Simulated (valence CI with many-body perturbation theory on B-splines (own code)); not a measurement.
Values are calculated unless marked as measured or tabulated.
**Energy levels of Md LI**

Method: configuration interaction combined with many-body perturbation theory (CI+MBPT): five valence electrons over a frozen Dirac-Fock core [Kr] 4d10, a basis of 7 s, 7 p, 7 d, 7 f, 4 g, 2 h functions for each j, with the one-electron correlation potential Σ1 (screened to all orders), the two-electron term Σ2, the three-electron term Σ3, Breit, model QED; selected single and double excitations, second order for the rest, scaled by the run's own slope (own B-spline code, finite nucleus).

The last digits are not significant, and no measured levels were compared; by estimate large intervals hold to a few tenths of a per cent, small ones and those within an open d or f shell to about a per cent. Among the levels kept, up to 930 cm⁻¹ of a level comes from second order outside the variational space, and about a tenth of that is noise between levels of different J, which matters for small intervals. Only levels of the ground parity were solved; by the run's estimate the other parity begins above the list, which can be wrong where configurations are misplaced.

Levels 91 to 135 of 194, with energies above the lowest level, (4f5/2^5) J=5/2. "Leading %" is the weight of the configuration and term that name the level; weights of strongly mixed levels are sums over their largest components and can fall short. In the jj column 3d3/2^4 stands for four electrons in 3d with j = 3/2.

```
No.  Configuration  Term     J  E (cm⁻¹)  Leading %      g  Second component              Leading jj
 91            4f5   2F°   7/2    628220         31  1.017      18 % 4f5 2G°  4f5/2^2 4f7/2^3 (63 %)
 92            4f5   2H°   9/2    629930         34  1.060      23 % 4f5 4F°  4f5/2^2 4f7/2^3 (61 %)
 93            4f5   2D°   3/2    630590         31  1.369      19 % 4f5 6P°  4f5/2^2 4f7/2^3 (88 %)
 94            4f5   2L°  15/2    631350         41  1.048      37 % 4f5 4I°  4f5/2^2 4f7/2^3 (96 %)
 95            4f5   4F°   5/2    632860         26  1.089      16 % 4f5 2F°  4f5/2^2 4f7/2^3 (86 %)
 96            4f5   4I°  13/2    641950         52  1.070      21 % 4f5 2I°  4f5/2^2 4f7/2^3 (94 %)
 97            4f5   2F°   7/2    645200         40  1.080      23 % 4f5 4F°  4f5/2^2 4f7/2^3 (92 %)
 98            4f5   2G°   9/2    646770         36  1.057      25 % 4f5 2H°  4f5/2^2 4f7/2^3 (60 %)
 99            4f5   4G°   5/2    648510         22  1.086      19 % 4f5 2D°  4f5/2^2 4f7/2^3 (86 %)
100            4f5   2P°   3/2    656470         32  1.022      31 % 4f5 4F°  4f5/2^2 4f7/2^3 (90 %)
101            4f5   2L°  17/2    656680         88  1.047       5 % 4f5 4L°  4f5/2^2 4f7/2^3 (95 %)
102            4f5   2H°  11/2    656720         38  1.033      27 % 4f5 2I°  4f5/2^2 4f7/2^3 (91 %)
103            4f5   4I°   9/2    658450         36  0.971      19 % 4f5 4G°  4f5/2^2 4f7/2^3 (78 %)
104            4f5   2G°   7/2    661150         42  1.021      24 % 4f5 2F°  4f5/2^2 4f7/2^3 (75 %)
105            4f5   4H°  13/2    661250         38  1.088      26 % 4f5 4K°  4f5/2^2 4f7/2^3 (94 %)
106            4f5   2I°  11/2    663370         44  1.022      16 % 4f5 4G°  4f5/2^2 4f7/2^3 (95 %)
107            4f5   2F°   5/2    673310         36  1.058      30 % 4f5 2D°  4f5/2^2 4f7/2^3 (79 %)
108            4f5   2K°  15/2    676050         55  1.069      26 % 4f5 4K°  4f5/2^2 4f7/2^3 (92 %)
109            4f5   2D°   3/2    676550         42  0.910      22 % 4f5 4F°  4f5/2^3 4f7/2^2 (56 %)
110            4f5   2H°   9/2    677340         30  1.022      23 % 4f5 4H°  4f5/2^2 4f7/2^3 (89 %)
111            4f5   4G°   7/2    685700         36  1.159      33 % 4f5 4D°  4f5/2^2 4f7/2^3 (92 %)
112            4f5   2K°  13/2    692820         32  1.037      23 % 4f5 4H°  4f5/2^2 4f7/2^3 (94 %)
113            4f5   4H°   7/2    695070         26  1.128      23 % 4f5 2F°  4f5/2^2 4f7/2^3 (85 %)
114            4f5   2I°  11/2    695320         42  1.045      20 % 4f5 4G°  4f5/2^2 4f7/2^3 (88 %)
115            4f5   2M°  17/2    697960         52  1.043      42 % 4f5 4K°  4f5/2^2 4f7/2^3 (95 %)
116            4f5   2H°   9/2    702450         44  1.007      20 % 4f5 4G°  4f5/2^2 4f7/2^3 (82 %)
117            4f5   2F°   5/2    706540         54  0.934      15 % 4f5 4F°  4f5/2^2 4f7/2^3 (58 %)
118            4f5   2P°   1/2    707260         60  1.058      25 % 4f5 4P°  4f5/2^2 4f7/2^3 (96 %)
119            4f5   2I°  13/2    708450         46  1.041      34 % 4f5 2K°  4f5/2^2 4f7/2^3 (93 %)
120            4f5   2M°  19/2    716960         95  1.042                    4f5/2^2 4f7/2^3 (98 %)
121            4f5   2K°  15/2    718850         69  1.065      21 % 4f5 4K°  4f5/2^2 4f7/2^3 (89 %)
122            4f5   2F°   5/2    719040         50  1.025      12 % 4f5 4G°  4f5/2^2 4f7/2^3 (68 %)
123            4f5   4F°   9/2    728380         38  1.129      27 % 4f5 4H°  4f5/2^2 4f7/2^3 (94 %)
124            4f5   4H°  11/2    728490         39  1.074      35 % 4f5 2H°  4f5/2^2 4f7/2^3 (94 %)
125            4f5   4F°   3/2    729540         50  0.856      34 % 4f5 4D°  4f5/2^2 4f7/2^3 (97 %)
126            4f5   2H°   9/2    739400         42  1.053      25 % 4f5 4F°  4f5/2^2 4f7/2^3 (79 %)
127            4f5   2L°  15/2    743700         30  1.097      29 % 4f5 4I°    4f5/2 4f7/2^4 (58 %)
128            4f5   4D°   1/2    744700         46  0.616      39 % 4f5 2P°  4f5/2^2 4f7/2^3 (77 %)
129            4f5   4I°  11/2    751690         42  1.019      24 % 4f5 2H°  4f5/2^2 4f7/2^3 (89 %)
130            4f5   4D°   5/2    752010         33  1.165      21 % 4f5 4F°  4f5/2^2 4f7/2^3 (73 %)
131            4f5   2F°   7/2    752920         46  1.054      28 % 4f5 2G°  4f5/2^2 4f7/2^3 (79 %)
132            4f5   2K°  13/2    753630         30  1.060      24 % 4f5 4I°    4f5/2 4f7/2^4 (54 %)
133            4f5   2D°   3/2    756560         57  1.065      15 % 4f5 4P°  4f5/2^2 4f7/2^3 (70 %)
134            4f5   2I°  13/2    769420         34  1.038      31 % 4f5 2K°  4f5/2^2 4f7/2^3 (60 %)
135            4f5   2G°   7/2    773230         44  0.983      18 % 4f5 4F°  4f5/2^2 4f7/2^3 (94 %)
```

Where two levels of one J and parity lie close, their mixing, g and order are uncertain.

Cost: the run behind this took 4.9 min of wall time on one thread of Intel Xeon at 2.3 GHz. The host was shared, so the time is rough.
